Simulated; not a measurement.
A set of 12 reactions (hydrolysis), with CCSD(T)/CBS values in kJ/mol:

| reaction | ΔE |
| --- | --- |
| `[CH3][Al]([NH2])[SiH2]F` + H₂O → `[CH3][Al]([NH2])[OH]` + `F[SiH3]` | -141.6 |
| `[F][Sn]([Cl])([Cl])[Br]` + H₂O → `[OH][Sn]([F])([Cl])[Br]` + HCl | 59.8 |
| `O[CH2][SnH2][SH]` + H₂O → `O[CH2][SnH2][OH]` + H₂S | 52.2 |
| `[NH]=[Ta]([NH2])([OH])[Cl]` + H₂O → `[NH]=[Ta]([OH])([OH])[Cl]` + NH₃ | -41.7 |
| `O[SiH](S)CCl` + H₂O → `O[SiH](O)CCl` + H₂S | -41.3 |
| `C[N](C)[Mg][F]` + H₂O → `C[N](C)[Mg][OH]` + H–F | 59.7 |
| `CCC#CCC` + H₂O → `CCO` + `C#CCC` | 65.9 |
| `C=C[Si](N)(N)F` + H₂O → `N[Si](N)(O)F` + `C=C` | -108.2 |
| `CCCCCCCC=O` + H₂O → `CCCO` + `CCCCC=O` | 47.5 |
| `B[SiH2]C(B)F` + H₂O → `B[SiH2]C(O)F` + BH₃ | 81.3 |
| `CN[SiH](C)F` + H₂O → `CN[SiH](C)O` + H–F | 49.3 |
| `F[Si](S)(Cl)Cl` + H₂O → `O[Si](F)(Cl)Cl` + H₂S | -50.8 |

Program: an electronic-structure code. Geometries: PBE0-D4/def2-TZVP. ΔE: electronic, gas phase. CBS: MP2 limit from def2 TZ/QZ plus the TZ coupled-cluster correction, frozen cores. This one scheme is used for every species. DFT in def2-TZVPP. B3LYP here is the variant with VWN-RPA as its local correlation; programs differ in this. Elements past krypton have def2 core potentials. For Br, Mg, Sn, Ta outer-core shells are correlated without core-valence functions, which leaves a few kJ/mol of doubt a bond. Scalar relativity is left out up to krypton. One conformer a species, not always the lowest. Close contacts that the SMILES don't draw, and that count in the energies: F···B 1.87 Å in `B[SiH2]C(B)F`.

(1) Give the mean, mean absolute and largest difference (level minus CCSD(T)/CBS, kJ/mol) for: PBE-D4, r2SCAN-D4, B3LYP-D4, ωB97X-V, ωB97M-V, r2SCAN, HF/def2-TZVPP, MP2/def2-TZVPP, SCS-MP2/def2-TZVPP, CCSD(T)/def2-TZVPP, HF/def2-QZVPP, MP2/def2-QZVPP, SCS-MP2/def2-QZVPP, HF/CBS(def2). (An estimate is asked.)

The largest T1 diagnostic in the set is 0.018, for `[NH]=[Ta]([OH])([OH])[Cl]` (customary mark 0.02).

CCSD(T)/CBS is a level of theory with its own doubt, and the functionals carry their triple-zeta basis error, so these figures describe this set and don't rank the functionals.

## Answers

(1) The program gave:
| level | mean | mean absolute | largest |
| --- | --- | --- | --- |
| PBE-D4 | 5.5 | 8.7 | 22.9 |
| r2SCAN-D4 | -1.3 | 4.2 | -11.0 |
| B3LYP-D4 | -3.0 | 4.0 | -13.1 |
| ωB97X-V | -4.6 | 5.7 | -12.3 |
| ωB97M-V | -2.9 | 3.9 | -8.8 |
| r2SCAN | -2.2 | 4.9 | -13.7 |
| HF/def2-TZVPP | -18.0 | 20.4 | -70.8 |
| MP2/def2-TZVPP | -0.9 | 2.8 | -12.1 |
| SCS-MP2/def2-TZVPP | -5.7 | 5.7 | -14.3 |
| CCSD(T)/def2-TZVPP | -3.6 | 3.6 | -6.0 |
| HF/def2-QZVPP | -17.8 | 21.0 | -70.1 |
| MP2/def2-QZVPP | 1.2 | 3.5 | -11.4 |
| SCS-MP2/def2-QZVPP | -3.7 | 4.1 | -13.1 |
| HF/CBS(def2) | -17.8 | 21.1 | -70.0 |

Wall times of runs on species here (2 to 25 atoms): PBE-D4/def2-TZVPP single point (34 runs), 0.2 to 15 s each on 2 to 4 threads, plus one NVIDIA H100 GPU for 4 of the runs; B97M-V/def2-TZVPP single point (27 runs), 0.45 to 40 s each on 2 to 4 threads, plus one NVIDIA H100 GPU for 2 of the runs; wB97M-V/def2-TZVPP single point (34 runs), 0.55 to 42 s each on 2 to 4 threads, plus one NVIDIA H100 GPU for 4 of the runs; PBE0-D4/def2-TZVP vibrational analysis (25 runs), 0.8 s to 11 min each on 2 to 4 threads, plus one NVIDIA H100 GPU for one of the runs. They ran on various AMD EPYC, Arm Neoverse and Intel Xeon processors (where recorded). Some hosts and some GPUs were shared with other jobs. The program was a development build.
